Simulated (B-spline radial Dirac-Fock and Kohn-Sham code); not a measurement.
Relativistic shifts of the levels of Fl

System: the Fl atom, [Rn] 5f14 6d10 7s2 7p2 (predicted ground configuration).

Both columns are ΔSCF binding energies of the configuration average from a radial B-spline solver: non-relativistic Hartree-Fock with a point nucleus, and Dirac-Fock with a finite nucleus and the Coulomb interaction alone, averaged over the two j levels with weights 2j+1.

```
shell  Hartree-Fock (eV)  Dirac-Fock (eV)  shift (eV)  shift (%)
   1s           157558.5         201890.1   +44331.59     +28.14
   2s            28731.6          41572.0   +12840.35     +44.69
   2p            27960.1          32496.8    +4536.68     +16.23
   3s             7868.7          11273.1    +3404.43     +43.27
   3p             7475.0           8797.6    +1322.60     +17.69
   3d             6746.5           6711.2      -35.26      -0.52
   4s             2289.1           3296.2    +1007.07     +43.99
   4p             2092.7           2474.5     +381.85     +18.25
   4d             1725.9           1709.9      -16.00      -0.93
   4f             1208.6           1106.1     -102.43      -8.47
   5s              598.7            888.4     +289.73     +48.39
   5p              510.1            609.1      +98.98     +19.41
   5d              348.6            333.7      -14.91      -4.28
   5f              136.8            105.5      -31.29     -22.88
   6s              112.7            177.5      +64.78     +57.49
   6p              80.64            96.34      +15.70     +19.46
   6d              28.03            20.90       -7.13     -25.45
   7s              10.74            18.59       +7.85     +73.12
   7p               5.89             6.25       +0.36      +6.12
```

Relativity binds 1s, 2s, 2p, 3s, 3p, 4s, 4p, 5s, 5p, 6s, 6p, 7s, 7p more strongly, among those listed most of all 7s in relative terms, and 3d, 4d, 4f, 5d, 5f, 6d more weakly, because the contracted s and p shells screen the nucleus better.

Values without a named source are computed, but for edge energies of neutral atoms, which are taken from tables.
